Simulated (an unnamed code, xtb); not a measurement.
# C6H9S2+: which of two isomers lies lower

We compare a, `CC(C)[c+]1sccs1`, a singlet, with b, `CCC[c+]1sccs1`, a singlet. Both are isolated ions in the gas phase, relaxed with PBE-D3(BJ)/def2-SVP; the shapes shown needn't be the lowest conformers.

a (Å):

```xyz
17

C     0.5226   -0.4682   -1.1139
C     0.5773    1.0721   -1.0219
C     1.2365    1.7095   -2.2637
C    -0.7975    1.6378   -0.8019
C    -2.8609    2.8169    0.1745
C    -3.2610    2.3236   -1.0349
S    -1.2146    2.5006    0.6051
S    -2.0615    1.4644   -1.9398
H     1.5538   -0.8607   -1.2044
H    -0.0449   -0.7949   -2.0092
H     0.0577   -0.9187   -0.2160
H     1.1722    1.3503   -0.1251
H     2.2709    1.3266   -2.3594
H     0.6883    1.4401   -3.1897
H     1.2810    2.8128   -2.1866
H    -3.4910    3.3852    0.8752
H    -4.2671    2.4294   -1.4680
```

b (Å):

```xyz
17

C    -0.1047    2.1304   -0.3761
C    -0.4994    0.7295   -0.8354
C     0.2364   -0.3665   -0.0112
C    -0.1302   -1.7465   -0.4365
C    -1.3470   -3.9810   -0.7963
C    -0.3303   -3.9699   -1.7091
S    -1.4631   -2.5861    0.2207
S     0.6764   -2.5627   -1.7003
H     0.9825    2.3096   -0.4978
H    -0.3625    2.2996    0.6887
H    -0.6396    2.8921   -0.9761
H    -1.5944    0.5756   -0.7320
H    -0.2595    0.5858   -1.9102
H     1.3339   -0.2356   -0.1150
H    -0.0024   -0.2449    1.0660
H    -2.0726   -4.7964   -0.6564
H    -0.1035   -4.7748   -2.4244
```

Question: Estimate E(b) − E(a) at the level CCSD(T)/def2-SVP + ΔMP2/def2-TZVPP.

Answer: Too close to call at this level: CCSD(T)/def2-SVP + ΔMP2/def2-TZVPP gives E(b) − E(a) = +1.83 kcal/mol.

Level by level:

```
                             level             geometry  E(b) − E(a) (kcal/mol)  departure from the last row (kcal/mol)  job, with rough time for the two
                          GFN2-xTB             GFN2-xTB                     +2.07                                   +0.24                      optimisation
                         HF/STO-3G             GFN2-xTB                     +0.07                                   −1.76              single point, 0.58 s
                r2SCAN-D4/def2-SVP             GFN2-xTB                     +1.26                                   −0.57               single point, 5.4 s
               PBE-D3(BJ)/def2-SVP  PBE-D3(BJ)/def2-SVP                     +0.96                                   −0.87                optimisation, 22 s
                       HF/def2-SVP  PBE-D3(BJ)/def2-SVP                     +0.35                                   −1.48           part of the CCSD(T) run
                      MP2/def2-SVP  PBE-D3(BJ)/def2-SVP                     +2.44                                   +0.61           part of the CCSD(T) run
                  CCSD(T)/def2-SVP  PBE-D3(BJ)/def2-SVP                     +2.01                                   +0.18                      single point
CCSD(T)/def2-SVP + ΔMP2/def2-TZVPP  PBE-D3(BJ)/def2-SVP                     +1.83                                                     single point, 2.5 min
```

As drawn, both hold the same kinds of bond in the same numbers. Structure a has 2 methyl groups, b 1.

HF/STO-3G, HF/def2-SVP find them nearly level. The largest departure from CCSD(T)/def2-SVP + ΔMP2/def2-TZVPP is that of HF/STO-3G, 1.76 kcal/mol. A small imaginary or near-zero mode remains, so no thermal terms are given. The last row adds to CCSD(T) the change of the MP2 difference between the two basis sets, here −0.18 kcal/mol.

The correlated steps freeze 16 core orbitals. Codes used: unnamed code, xtb 6.7.1; the last row on 4 threads of Arm Neoverse V1 on a shared host.

Wall time of the runs with 17 atoms in the input: unnamed code (10 runs), 0.28 to 59 s each. They ran on 4 threads of Arm Neoverse V1. The machines were shared, so the times are rough. The unnamed code was a development build.
